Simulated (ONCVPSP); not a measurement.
Pseudopotential generation for La (Z = 57): ONCV, PBEsol, scalar-relativistic.

| Quantity | Value |
| --- | --- |
| Element | La (Z = 57) |
| Generator | ONCVPSP 4.0.1 |
| Type | optimised norm-conserving Vanderbilt (ONCV) |
| Functional | PBEsol |
| Relativity | scalar-relativistic |
| Frozen core | [Kr] 4d10 |
| Valence charge | 11 |
| Reference configuration | 5s2 5p6 5d1 6s1.75 6p0.25 |
| Partial waves | 5s+6s: rc 2.25 bohr, ncon 5, nbas 8, qcut 5.4 1/bohr, 2 projectors; 5p+6p: rc 3.00 bohr, ncon 3, nbas 7, qcut 4.9 1/bohr, 2 projectors; 5d: rc 3.25 bohr, ncon 3, nbas 8, qcut 4.6 1/bohr, 2 projectors, debl 3.7 Ha; f scattering state at 0.07 Ha: rc 2.55 bohr, ncon 4, nbas 6, qcut 4.2 1/bohr, 1 projector |
| Local potential | polynomial inside 1.95 bohr (lpopt 5, dvloc0 2 Ha) |
| Core correction | Teter function, fcfact 5.5, rcfact 1.1 |

All-electron outer shells of the reference configuration (PBEsol, scalar-relativistic, ld1.x):

| shell | level (eV) | outermost node (bohr) | outermost maximum (bohr) |
| --- | --- | --- | --- |
| 4d | -104.06 | 0.32 | 0.68 |
| 5s | -39.23 | 0.77 | 1.41 |
| 5p | -22.68 | 0.83 | 1.58 |
| 6s | -3.87 | 1.86 | 3.79 |
| 5d | -3.33 | 0.95 | 2.21 |
| 6p | -1.48 | 2.20 | 4.93 |

(1) Does the generator finish with these settings?

## Answers

(1) No. ONCVPSP 4.0.1 stopped with "ERROR pspot: first pseudo wave function has node, program will stop": the optimised pseudo-wave of the first projector has a node, so the radial equation cannot be inverted for a potential. It happened in the s channel.

The ONCVPSP run behind this lasted 0.28 s of wall time on one thread (processor not recorded).
